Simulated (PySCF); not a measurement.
Dipole moment and polarisability of In(NMe3)Me3

Compound: In(NMe3)Me3, C6H18InN.
Geometry (PBE0-D3(BJ)/def2-SVP, Å), atoms numbered from 1 in this order:
```
atom  x, y, z in Å
In1    0.0017    0.0106   -1.3195
N2    -0.0095   -0.0089    1.1265
C3     0.7379   -1.1797    1.5653
C4     0.6238    1.2195    1.5871
C5    -1.3962   -0.0794    1.5666
H6     0.7720   -1.2491    2.6704
H7     1.7671   -1.1285    1.1837
H8     0.2686   -2.0902    1.1685
H9     1.6509    1.2738    1.2013
H10    0.0671    2.0883    1.2091
H11    0.6569    1.2696    2.6931
H12   -1.9507    0.7916    1.1904
H13   -1.8666   -0.9877    1.1655
H14   -1.4711   -0.0969    2.6718
C15    2.1750    0.0099   -1.5718
H16    2.4202    0.1134   -2.6411
H17    2.6339   -0.9275   -1.2209
H18    2.6546    0.8521   -1.0482
C19   -1.0803    1.8920   -1.5937
H20   -1.2810    2.0485   -2.6659
H21   -0.4988    2.7581   -1.2406
H22   -2.0541    1.8915   -1.0789
C23   -1.0925   -1.8615   -1.6074
H24   -2.1314   -1.7942   -1.2480
H25   -0.6038   -2.7140   -1.1101
H26   -1.1352   -2.0952   -2.6834
```

Level: PBE0/def2-SVPD (PySCF), static field, nuclei fixed, core orbitals frozen in the response. The polarisability tensor in these axes (au):

```
x   125.39   0.04   0.15
y     0.04 125.21  -0.08
z     0.15  -0.08 122.19
```

Question: Diagonalise the tensor; give its mean and Δα, where Δα² is half the sum of the squared differences of the eigenvalues.

Answer: Principal values 122.18, 125.21 and 125.41 au; mean 124.27 au = 18.41 Å³ = 20.49 × 10⁻⁴⁰ C²·m²/J; Δα = 3.13 au (3 % of the mean).

Question: What is the dipole moment, and where does it point?

Answer: (-0.01, -0.03, 3.67) D, 3.67 D in size, pointing from the negative to the positive side. Measured along this direction, the outermost atoms are H20, H26 and H16 at the negative end and H11, H6 and H14 at the positive end.

Question: Find the Langevin capture rate constant for NH4+ (18.034 u) meeting this molecule (219.048 u), k = 2.342 × 10⁻⁹ cm³/s × √(α in Å³ / reduced mass in u).

Answer: The reduced mass is 16.66 u, so k = 2.46 × 10⁻⁹ cm³/s. The formula leaves out the permanent dipole, which adds to the capture rate.

Question: In a dilute gas of rigid molecules at 298 K, how does the orientational term μ²/3kT compare with the electronic polarisability?

Answer: In Gaussian units μ²/3kT = 109.25 Å³ against 18.41 Å³, a ratio of 5.93; the Debye molar polarisation (4π/3)N_A(α + μ²/3kT) is 322.0 cm³/mol, leaving out the vibrational part.

Question: Estimate the molar refractivity from the static electronic polarisability.

Answer: Lorentz–Lorenz: R = (4π/3)N_A α = 2.5225 cm³/(mol·Å³) × 18.41 Å³ = 46.5 cm³/mol, in the limit of long wavelengths.

Question: What depolarisation ratio follows for Rayleigh scattering of linearly polarised light, taking the static tensor?

Answer: ρ = 3Δα²/(45ᾱ² + 4Δα²) = 29.5/(694889 + 39.3) = 4.24e-05.

Question: What would n − 1 = 2πNα be for an ideal gas of these molecules at 350 K and 1 atm, electronic part alone?

Answer: N = p/kT = 2.0968 × 10¹⁹ cm⁻³, so n − 1 = 2π × N × 18.41 × 10⁻²⁴ cm³ = 2426 × 10⁻⁶ at long wavelengths.

Geometry: PBE0-D3(BJ)/def2-SVP; no solvent, vibrations or thermal averaging. Atoms past krypton carry effective core potentials; spin–orbit coupling is left out.

Time and hardware: the TDDFT PBE0/def2-SVPD run behind this (26 atoms in its input) needed 2.6 min on one thread of Intel Xeon Platinum 8259CL, with a peak memory of 1.5 GiB. The host was shared, so the time is rough.
